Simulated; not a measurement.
Results of a calculation; reference values are marked as such.
Question: Species: Rf2+. Configuration: [Rn] 5f14 7s2 (the NIST ground configuration). Level of theory: non-relativistic Kohn-Sham, r2SCAN, spin-polarised, spherical densities, point nucleus; meta-GGA in the generalised Kohn-Sham scheme; relativity is left out, which matters for an element this heavy (a radial shooting solver on a logarithmic mesh with Libxc functionals). Some entries of the table are withheld. Estimate them.

| orbital | occ. | eigenvalue (Ry) | r(max) (bohr) | <1/r> (bohr^-1) |
|---|---|---|---|---|
| 1s | 2 | -9534.140 | (1) | 103.4 |
| 2s | 2 | -1698.833 | 0.05202 | (2) |
| 2p | 6 | -1649.931 | 0.04022 | 24.71 |
| 3s | 2 | -447.3635 | (3) | (4) |
| 3p | 6 | -422.8368 | 0.1304 | 9.794 |
| 3d | 10 | -377.0481 | 0.1012 | 9.753 |
| 4s | 2 | -121.5923 | 0.2992 | 4.572 |
| 4p | 6 | -109.7208 | 0.2950 | 4.498 |
| 4d | 10 | (5) | 0.2813 | 4.360 |
| 4f | 14 | -56.40419 | 0.2335 | 4.161 |
| 5s | 2 | -28.44630 | 0.5970 | 2.188 |
| 5p | 6 | -23.46307 | 0.6094 | 2.101 |
| 5d | 10 | -14.54307 | 0.6379 | 1.910 |
| 6s | 2 | (6) | 1.268 | 0.9263 |
| 5f | 14 | -3.71187 | 0.7146 | 1.489 |
| 6p | 6 | -3.68587 | 1.372 | 0.8318 |
| 7s | 2 | -1.27130 | 3.076 | 0.3679 |

Answer: 
(1) 1s r(max) (bohr): 0.009651
(2) 2s <1/r> (bohr^-1): 24.67
(3) 3s r(max) (bohr): 0.1395
(4) 3s <1/r> (bohr^-1): 9.830
(5) 4d eigenvalue (Ry): -87.49106
(6) 6s eigenvalue (Ry): -5.13359

Time and hardware: the calculation behind this took 0.5 s of wall time on one thread (processor not recorded).
